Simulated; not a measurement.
`CC[N](C)[Ge]([CH3])([O]C)[O]C` → `CCN(C)C` + `C[O][Ge][O]C`  (germylene formation by 1,1-elimination)

Calculated with an electronic-structure code (gas phase, PBE0-D4/def2-TZVP geometries, no zero-point term in ΔE). CBS: MP2 limit from def2 TZ/QZ plus the TZ coupled-cluster correction, frozen cores. Functionals use def2-TZVPP. For Ge outer-core shells are correlated without core-valence functions, which leaves a few kJ/mol of doubt a bond. Scalar relativity is left out up to krypton. One conformer a species, not always the lowest.

`CC[N](C)[Ge]([CH3])([O]C)[O]C`:

Z-matrix (Å, degrees):
```
C
C 1 1.522
H 1 1.092 2 110.6
H 1 1.093 2 111.8 3 -120.7
H 1 1.093 2 110.5 3 119.5
N 2 1.447 1 115.0 3 63.3
H 2 1.100 1 109.3 3 -175.1
H 2 1.092 1 109.1 3 -58.7
Ge 6 1.811 2 122.7 1 -92.0
C 6 1.441 2 116.0 1 71.7
C 9 1.931 6 115.3 2 -131.5
O 9 1.783 6 113.0 2 109.7
O 9 1.777 6 102.9 2 -7.2
H 10 1.098 6 110.6 2 55.7
H 10 1.099 6 113.7 2 -65.3
H 10 1.093 6 110.7 2 174.4
H 11 1.090 9 110.0 6 -171.5
H 11 1.091 9 109.8 6 -52.2
H 11 1.090 9 109.9 6 67.6
C 12 1.406 9 119.5 6 -51.8
C 13 1.407 9 118.8 6 178.9
H 20 1.093 12 108.2 9 179.7
H 20 1.097 12 112.1 9 60.5
H 20 1.097 12 112.1 9 -61.1
H 21 1.097 13 112.2 9 -53.6
H 21 1.098 13 112.0 9 68.3
H 21 1.093 13 108.1 9 -172.9
```

`CCN(C)C`:

Z-matrix (Å, degrees):
```
C
C 1 1.515
H 1 1.092 2 110.4
H 1 1.092 2 110.0 3 119.6
H 1 1.092 2 112.3 3 -121.0
N 2 1.450 1 113.6 3 52.9
H 2 1.094 1 108.9 3 -66.3
H 2 1.109 1 109.6 3 177.7
C 6 1.443 2 112.7 1 65.4
C 6 1.443 2 110.9 1 -169.9
H 9 1.107 6 112.6 2 60.3
H 9 1.091 6 110.8 2 -61.0
H 9 1.092 6 109.6 2 -179.6
H 10 1.092 6 110.0 2 57.5
H 10 1.092 6 109.9 2 176.5
H 10 1.106 6 112.9 2 -63.1
```

`C[O][Ge][O]C`:

Z-matrix (Å, degrees):
```
C
O 1 1.411
H 1 1.092 2 112.2
H 1 1.094 2 109.1 3 121.0
H 1 1.094 2 109.2 3 -121.0
Ge 2 1.770 1 128.4 3 1.7
O 6 1.795 2 98.0 1 0.1
C 7 1.406 6 121.5 2 -179.9
H 8 1.094 7 109.8 6 -120.2
H 8 1.094 7 109.8 6 120.8
H 8 1.099 7 112.9 6 0.3
```

CCSD(T)/CBS gives +120.4 kJ/mol.

Question: Another level gave +122.9 kJ/mol. Which?
A. ωB97M-V/def2-TZVPP
B. PBE-D4/def2-TZVPP
C. PBE-QIDH/def2-TZVPP
D. ωB97X-V/def2-TZVPP

Answer: D. ωB97X-V 122.9, PBE-QIDH 132.6, ωB97M-V 108.9, PBE-D4 91.6 kJ/mol.

Largest T1 diagnostic among the species: 0.015.

From PBE to PBE0 (25 % exact exchange), in def2-TZVPP and without D4, ΔE moves by +26.3 kJ/mol. Leaving LDA and LC-ωPBE aside and taking each functional with its dispersion term where it has one, the values, not all of them listed here, spread over 60.3 kJ/mol, from BLYP-D4 to PBE-QIDH. LDA lies +39.2 kJ/mol from PBE without D4. At CCSD(T), def2-SVP lies −4.2 kJ/mol from the extrapolated value and def2-TZVPP +13.7 kJ/mol.

CCSD(T)/CBS has its own doubt, a few kJ/mol and more with outer-core shells, so smaller differences from it don't rank the levels.

Wall times of runs on species here (11 to 27 atoms): BLYP-D4/def2-TZVPP single point (3 runs), 1.4 to 6.5 s each on 2 to 4 threads, plus one NVIDIA H100 GPU for one of the runs; PBE-D4/def2-TZVPP single point (3 runs), 1.8 to 9.5 s each on 2 to 4 threads, plus one NVIDIA H100 GPU for one of the runs; B97M-V/def2-TZVPP single point (3 runs), 3 to 20 s each on 2 to 4 threads, plus one NVIDIA H100 GPU for one of the runs; CCSD(T)/def2-SVP single point (3 runs), 4.2 to 24 s each on 2 to 4 threads, plus one NVIDIA H100 GPU for one of the runs; PBE0-D4/def2-TZVP relaxation (3 runs), 18 to 39 s each on 2 to 4 threads, plus one NVIDIA H100 GPU for 2 of the runs; PBE0-D4/def2-TZVP vibrational analysis (2 runs), 2 to 3.3 min each on 2 to 4 threads, plus one NVIDIA H100 GPU for one of the runs. The processor wasn't recorded. Some GPUs were shared with other jobs. The program was a development build.
